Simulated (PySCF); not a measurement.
**Electronic absorption of C2H9NSi3**

C2H9NSi3.
SMILES: `N#CC([SiH3])([SiH3])[SiH3]`

The calculation used TDDFT CAM-B3LYP/def2-SVPD, vertical, gas phase, core orbitals frozen in the response (PySCF). Isolated species at its PBE0-D3(BJ)/def2-SVP geometry, gas phase.

```tsv
state	E (eV)	λ (nm)	f	main configurations (H = HOMO, L = LUMO)
S1	6.96	178.1	0.0000	H-1/H→L+1/L+2 (≥72%)
S2	7.14	173.6	0.0015	H-1/H→L+1/L+2 (≥65%)
S3	7.14	173.6	0.0015	H-1/H→L+1/L+2 (≥65%)
S4	7.49	165.6	0.017	H-1/H→L (≥94%)
S5	7.49	165.6	0.017	H-1/H→L (≥94%)
```

The lowest singlet comes at 178 nm (672 kJ/mol) in the vacuum ultraviolet; it is dark (f under 0.0005); its leading configuration is HOMO-1/HOMO→LUMO+1/LUMO+2 (≥72%). The strongest level in the table is S4/S5 at 7.49 eV (166 nm, f = 0.034 summed). It is the last of those listed, so stronger ones may follow. S2/S3 and S4/S5 lie within about 0.01 eV of each other in each set; the point group C3v has degenerate representations, and within a degenerate level the listed configurations can mix freely. Löwdin shares by element: HOMO (one of a set within 0.03 eV) carbon 40%, nitrogen 28%, silicon 9% or more (atoms not listed hold the other 22%); LUMO silicon 44%, carbon 7% or more (atoms not listed hold the other 48%). Weighted by f, the mean energy of these states is 7.46 eV. Orbital energies (eV): HOMO-3 -11.38, HOMO-2 -11.35, HOMO-1 -9.99, HOMO -9.99, LUMO 0.46, LUMO+1 0.85, LUMO+2 0.85. The oscillator strengths of these states sum to 0.037; summed over the whole spectrum of an exact calculation they would give the number of electrons, 70 (Thomas–Reiche–Kuhn). Orbitals of the list HOMO-3 to LUMO+2 that lie within 0.01 eV of each other are written together with a slash and their weights summed (≥ marks a lower bound); for degenerate orbitals outside that list single weights are arbitrary. Only the lowest 6 singlets were computed, as vertical energies without vibronic structure. The highest level found (8.06 eV, f 0.029 so far) is left out, since the window may have cut off a degenerate partner.

Timing: the TDDFT CAM-B3LYP/def2-SVPD run behind this (15 atoms in its input) took 94 s on one thread (processor not recorded).
